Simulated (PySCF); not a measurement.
# A computed series M(SH)3

Computed with PySCF 2.14.0, BP86, def2-SVP on the ligands, density fitting, scalar-relativistic core potentials, no spin-orbit coupling, vacuum. Each member is relaxed from one template within its symmetry. Distances are means of the shortest metal–ligand contacts, charges and spins Mulliken's; removal energies are rigid, with the ligand's formal charge and no counterpoise, so too large; for an anion taken off a cation in vacuum most of it is the attraction of opposite charges, and multiply charged cations can part far more cheaply with an electron moved from ligand to metal. lcecp potentials hold a fixed number of 4f electrons in the core, out of states, spins and gaps.

Q: Order these by the M–SH distance, lowest first.
A. Ac, Stuttgart RSC 1997 with ECP60
B. Lu, lcecp-1-SVP with ECP60
C. Ce, lcecp-1-SVP with ECP47
D. Ho, lcecp-1-SVP with ECP56

A: B (2.534), D (2.575), C (2.702), A (2.790).

Q: What else do they give?

A: 
```tsv
metal	basis on the metal	point group	M–SH (Å)	charge on M (e)	dipole (D)	removal of one SH (eV)	strongest infrared band, degenerate modes summed (cm⁻¹)	unstable modes (below −25 cm⁻¹)
Ce	lcecp-1-SVP with ECP47	C3	2.702	0.73	2.16	8.68	299	0
Ho	lcecp-1-SVP with ECP56	C3, nearly C3h	2.575	0.66	0.61	9.14	306	0
Lu	lcecp-1-SVP with ECP60	C3h	2.534	0.61	0.10	9.33	310	0
Ac	Stuttgart RSC 1997 with ECP60	C3	2.790	0.48	4.58	8.56	270	0
```

From Ce to Lu the M–SH distance shrinks by 0.17 Å, the lanthanide contraction, and the energy to remove one SH rises by 0.65 eV.

Moved off a saddle point of the template and relaxed again: Ce, Ho, Lu, Ac. One start shape was tried for each, so a minimum needn't be the lowest isomer.

Cost: 16 timed runs behind this (inputs of 7 atoms) took 1.4 s to 2.6 min of wall time each (median 36 s), on 2 to 4 threads of Arm Neoverse V1 or Arm Neoverse V2. The hosts were shared with other jobs.
